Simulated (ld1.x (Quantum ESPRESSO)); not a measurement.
**Es: TM pseudisation with LDA (PZ), scalar-relativistic reference atom.**

```json
{"Element": "Es (Z = 99)", "Generator": "ld1.x (Quantum ESPRESSO) 7.5", "Type": "norm-conserving Troullier–Martins (Kleinman–Bylander form)", "Functional": "LDA (PZ)", "Relativity": "scalar-relativistic", "Frozen core": "[Xe] 4f14 5d10", "Valence charge": "21", "Reference configuration": "5f11 6s2 6p6 6d0 7s1.5 7p0 (charge +0.5)", "Partial waves": "6s (bound): rc 1.95 bohr; 6p (bound): rc 2.05 bohr; 5f (bound): rc 1.30 bohr; 6d (bound, empty): rc 2.80 bohr", "Local potential": "the d channel", "Core correction": "a·sin(br)/r model core inside 0.90 bohr"}
```

Occupied shells without a wave of their own: 7s. They enter only through the test configuration that unscreens the potential, and ld1.x also counts them in the model core charge.

Question: Does the generator finish with these settings?

Answer: Yes, a potential is produced.

Question: Estimate the cutoffs (Ry, on a coarse ladder) from which the occupation-weighted sum of valence levels, in a spherical-Bessel basis at the reference potential, stays within 10 and 1 mRy of its value at 400 Ry.

Answer: 160 Ry and 230 Ry.

Question: What does a ghost test show?

Answer: No extra level below or beside the all-electron valence levels (s, p, f, d tested).

Question: Which valence shell sets the plane-wave cutoff?

Answer: 5f: its level needs 160 Ry to come within 1 mRy, against 45 Ry for 6s.

Its largest configuration-test error is -2891 meV (5f11 6s2 6p6 6d0 7s0 7p0), which is poor. 4 of 9 tests not solved or not reliable. Not counted: 5f11 6s2 6p6 6d0 7s1.5 7p0 (spin-polarised) (solver errors, printed error -3986 eV); 5f11 6s2 6p6 6d0 7s2 7p0 (solver errors, printed error -3979 eV); 5f11 6s2 6p6 6d0 7s2 7p0 (spin-polarised) (solver errors, printed error -3874 eV); 1 more.

ld1.x takes every shell without a wave as core, so the model core holds the 7s electrons as well and exchange and correlation see them twice. This cancels in the reference configuration, but the file is broken for other ones, and its errors say nothing about a proper core correction.

Cost: the run behind this took 6.5 s on one thread (processor not recorded).
